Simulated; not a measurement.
Program: an electronic-structure code.

The input (input.yaml):

```yaml
crystal:
  lattice:
    - [5.727565, 0.0, 0.0]
    - [4.295674, 7.440325, 0.0]
    - [0.0, 0.0, 18.014806]
  atoms:
    - { symbol: Al, position: [0.0, 0.0, 0.0555099] }
    - { symbol: Al, position: [0.5, 0.0, 0.0555099] }
    - { symbol: Al, position: [0.0, 0.3333333, 0.0555099] }
    - { symbol: Al, position: [0.5, 0.3333333, 0.0555099] }
    - { symbol: Al, position: [0.0, 0.6666667, 0.0555099] }
    - { symbol: Al, position: [0.5, 0.6666667, 0.0555099] }
    - { symbol: Al, position: [0.16568021, 0.11242437, 0.18308801] }
    - { symbol: Al, position: [0.66217734, 0.11259351, 0.18037032] }
    - { symbol: Al, position: [0.16378139, 0.44687403, 0.18242236] }
    - { symbol: Al, position: [0.66470016, 0.44527275, 0.18221025] }
    - { symbol: Al, position: [0.16893214, 0.77582656, 0.18329831] }
    - { symbol: Al, position: [0.66595498, 0.7789906, 0.1818162] }
    - { symbol: Al, position: [-0.17557464, 0.22125421, 0.30619055] }
    - { symbol: Al, position: [0.32769259, 0.22806829, 0.31288348] }
    - { symbol: Al, position: [-0.16394953, 0.55555517, 0.31145232] }
    - { symbol: Al, position: [0.34717849, 0.54963837, 0.31544232] }
    - { symbol: Al, position: [-0.16901123, 0.89347484, 0.30599763] }
    - { symbol: Al, position: [0.34054705, 0.88564211, 0.31003047] }
    - { symbol: Al, position: [0.00316448, 0.00057045, 0.43340217] }
    - { symbol: Al, position: [0.48652114, 0.01313836, 0.43728053] }
    - { symbol: Al, position: [-0.06469492, 0.31930903, 0.43570352] }
    - { symbol: Al, position: [0.38439978, 0.36260656, 0.4615147] }
    - { symbol: Al, position: [-0.00372694, 0.70372861, 0.43285402] }
    - { symbol: Al, position: [0.51367107, 0.67334312, 0.44636271] }
    - { symbol: Co, position: [-0.0699894, 0.52707923, 0.507417] }
magnetization:
  spin_polarized: true
basis:
  ecutwfc: 420.0
kpoints:
  mp_grid: { grid: [3, 2, 1] }
hamiltonian:
  xc: lda
scf:
  occupations: { method: gaussian, width: 0.15 }
  lower_state_search: "off"
  max_iter: 68
neb:
  images: 5
  f_tol: 0.05
  initial_path: idpp
  max_iterations: 8
  optimiser: fire
  constraints: [{ sites: [0, 1, 2, 3, 4, 5] }]
  final_atoms:
    - { symbol: Co, position: [-0.06998942, 0.86041257, 0.507417] }
    - { symbol: Al, position: [0.38439976, 0.6959399, 0.4615147] }
    - { symbol: Al, position: [-0.06469494, 0.65264237, 0.43570352] }
    - { symbol: Al, position: [0.48652112, 0.3464717, 0.43728053] }
    - { symbol: Al, position: [0.00316446, 0.33390379, 0.43340217] }
    - { symbol: Al, position: [0.51367105, 0.00667646, 0.44636271] }
    - { symbol: Al, position: [-0.00372696, 0.03706195, 0.43285402] }
    - { symbol: Al, position: [0.34717847, 0.88297171, 0.31544232] }
    - { symbol: Al, position: [-0.16394955, 0.88888851, 0.31145232] }
    - { symbol: Al, position: [0.32769257, 0.56140163, 0.31288348] }
    - { symbol: Al, position: [-0.17557466, 0.55458755, 0.30619055] }
    - { symbol: Al, position: [0.34054703, 0.21897545, 0.31003047] }
    - { symbol: Al, position: [-0.16901125, 0.22680818, 0.30599763] }
    - { symbol: Al, position: [0.66470014, 0.77860609, 0.18221025] }
    - { symbol: Al, position: [0.16378137, 0.78020737, 0.18242236] }
    - { symbol: Al, position: [0.66217732, 0.44592685, 0.18037032] }
    - { symbol: Al, position: [0.16568019, 0.44575771, 0.18308801] }
    - { symbol: Al, position: [0.66595496, 0.11232394, 0.1818162] }
    - { symbol: Al, position: [0.16893212, 0.1091599, 0.18329831] }
    - { symbol: Al, position: [0.5, 0.6666667, 0.0555099] }
    - { symbol: Al, position: [0.0, 0.6666667, 0.0555099] }
    - { symbol: Al, position: [0.5, 0.3333333, 0.0555099] }
    - { symbol: Al, position: [0.0, 0.3333333, 0.0555099] }
    - { symbol: Al, position: [0.5, 0.0, 0.0555099] }
    - { symbol: Al, position: [0.0, 0.0, 0.0555099] }
  order_check: false
```

Run as:

```bash
$ dft run input.yaml --threads 2 --pin off --max-ram 5120MiB --backend cpu --events-out ev --progress --plain --runs-dir out
```

Question: What happens when this is run?

Answer: The input was rejected before any iteration.

```
Error: 17 input errors — fix all and re-run
  1. invalid value for `neb.final_atoms`: atom 0 is Co but atom 0 of crystal.atoms is Al — the final endpoint must list the same atoms in the same order
  2. invalid value for `neb.final_atoms`: atom 1 component x is constrained but differs between the endpoints (Δ = 2.327e0 Å) — what is held must be identical in both
  3. invalid value for `neb.final_atoms`: atom 1 component y is constrained but differs between the endpoints (Δ = 5.178e0 Å) — what is held must be identical in both
  4. invalid value for `neb.final_atoms`: atom 1 component z is constrained but differs between the endpoints (Δ = 7.314e0 Å) — what is held must be identical in both
  5. invalid value for `neb.final_atoms`: atom 2 component x is constrained but differs between the endpoints (Δ = 1.001e0 Å) — what is held must be identical in both
  6. invalid value for `neb.final_atoms`: atom 2 component y is constrained but differs between the endpoints (Δ = 2.376e0 Å) — what is held must be identical in both
  7. invalid value for `neb.final_atoms`: atom 2 component z is constrained but differs between the endpoints (Δ = 6.849e0 Å) — what is held must be identical in both
[...]
 15. invalid value for `neb.final_atoms`: atom 5 component y is constrained but differs between the endpoints (Δ = -4.911e0 Å) — what is held must be identical in both
 16. invalid value for `neb.final_atoms`: atom 5 component z is constrained but differs between the endpoints (Δ = 7.041e0 Å) — what is held must be identical in both
 17. invalid value for `neb.final_atoms`: atom 24 is Al but atom 24 of crystal.atoms is Co — the final endpoint must list the same atoms in the same order
```

Timing: the LDA path search behind this (25 atoms in its input) lasted 0.05 s of wall time on 2 threads of AMD EPYC 7R43 (Zen 3). The host was shared, so the time is rough. The program was a development build.
